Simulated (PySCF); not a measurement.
## Finite-field polarisability of Po²⁺ (polonium, charge +2)

[Xe] 4f14 5d10 6s2 6p2, high-spin 3P determinant. Calculation: PySCF 2.14, in def2-TZVPPD with the def2 core potential (60 electrons); scalar relativity through the core potential. Frozen: 5s2 5p6 5d10. Energy changes in a uniform field (μhartree):

```json
{"axis": "x", "F (au)": "0.0036", "HF": "-102.293", "MP2": "-101.751", "CCSD": "-101.732", "CCSD(T)": "-101.710"}
{"axis": "x", "F (au)": "0.0072", "HF": "-409.188", "MP2": "-407.019", "CCSD": "-406.940", "CCSD(T)": "-406.854"}
{"axis": "y", "F (au)": "0.0034", "HF": "-99.509", "MP2": "-99.312", "CCSD": "-99.386", "CCSD(T)": "-99.378"}
{"axis": "y", "F (au)": "0.0068", "HF": "-398.113", "MP2": "-397.322", "CCSD": "-397.621", "CCSD(T)": "-397.586"}
```

By symmetry the remaining axis equals y.

Problem. Derive α along x at CCSD(T) from the two fields.

Solution. With ΔE = −αF²/2 − γF⁴/24, α = −(16 ΔE(F) − ΔE(2F))/(6F²) = 15.70 bohr³.

Problem. And the mean polarisability at each level?

Solution. The components xx, yy, zz at CCSD(T) are 15.70, 17.19, 17.19, the third axis being equal by symmetry to one of the two computed. Means: HF 16.74, MP2 16.69, CCSD 16.70, CCSD(T) 16.69 bohr³.

Spin-orbit coupling is strong in this species (close to jj coupling), so the high-spin LS determinant is a model state, not a physical level.
